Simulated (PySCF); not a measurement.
Here is a job for PySCF.
```python
from pyscf import gto, scf, dft

mol = gto.M(
    atom='''
Se    0.00136488    0.00124916    0.68646471
Cl    1.04133364    1.25945705   -0.69083200
Cl   -1.04406340   -1.26195537   -0.68209743
''',
    basis='def2-svp',
    charge=1,
    spin=1,
    verbose=4,
)

mf = dft.UKS(mol)
mf.xc = 'pbe0'
mf.kernel()
mf.analyze()
```

**Question.** Estimate the <S^2> that PBE0/def2-SVP run with PySCF returns for this input.

**Answer.** 0.753

**Question.** Give the number of basis functions at the level PBE0/def2-SVP.

**Answer.** 68

**Question.** Estimate the HOMO energy that PBE0/def2-SVP returns for this input.

**Answer.** -14.63 eV

These values belong to the state on which the SCF converged, which isn't shown to be the lowest.
